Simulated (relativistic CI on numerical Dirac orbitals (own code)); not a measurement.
Magnetism of Pa4+, 5f, in a crystal field

Calculated by Dirac-Coulomb-Breit CI, separate exchange-only KLI orbitals for each configuration, a model potential for QED, one configuration in a parametric crystal field, unscaled Slater integrals (own radial code).

Field parameters in Wybourne normalisation; cubic f-shell fields have B⁴₄ = √(5/14) B⁴₀ and B⁶₄ = −√(7/2) B⁶₀. The field is a parameter set, without covalency.

S is read from ⟨S²⟩ = S(S + 1).

Powder χT (cm³ K mol⁻¹) by Van Vleck's formula, with temperature-independent terms:

| Field | 2 K | 5 K | 10 K | 20 K | 50 K | 100 K | 200 K | 300 K |
| --- | --- | --- | --- | --- | --- | --- | --- | --- |
| C2v, B20 = -1760, B22 = 520, B40 = -1940, B42 = 1880, B44 = -280, B60 = 2180, B62 = 770, B64 = 1030, B66 = 2120 cm⁻¹ | 0.404 | 0.406 | 0.408 | 0.413 | 0.427 | 0.45 | 0.497 | 0.544 |
| D3h, B20 = -80, B40 = 450, B60 = -1150, B66 = 2690 cm⁻¹ | 0.538 | 0.585 | 0.633 | 0.66 | 0.701 | 0.74 | 0.765 | 0.774 |
| D4h, B20 = 190, B40 = 8650, B44 = -2120, B60 = 1920, B64 = -2740 cm⁻¹ | 0.0714 | 0.0728 | 0.075 | 0.0795 | 0.0931 | 0.116 | 0.161 | 0.206 |
| D4h, B20 = 6300, B40 = 8240, B44 = 3510, B60 = 1180, B64 = -2930 cm⁻¹ | 0.361 | 0.363 | 0.365 | 0.37 | 0.384 | 0.407 | 0.454 | 0.498 |
| D4h, B20 = 20, B40 = 2780, B44 = -1720, B60 = 1210, B64 = 1790 cm⁻¹ | 0.197 | 0.2 | 0.206 | 0.217 | 0.25 | 0.305 | 0.416 | 0.517 |
| Oh, B40 = -2470, B60 = 1030 cm⁻¹ | 0.5 | 0.503 | 0.506 | 0.513 | 0.534 | 0.57 | 0.635 | 0.684 |

(1) For D4h, B20 = 20, B40 = 2780, B44 = -1720, B60 = 1210, B64 = 1790 cm⁻¹: what effective moment follows at 300 K?

## Answers

(1) μ_eff = √(8χT) = 2.03 μB. The LS value g√(J(J + 1)) of the free ion's 2F°_5/2 level is 2.54 μB.
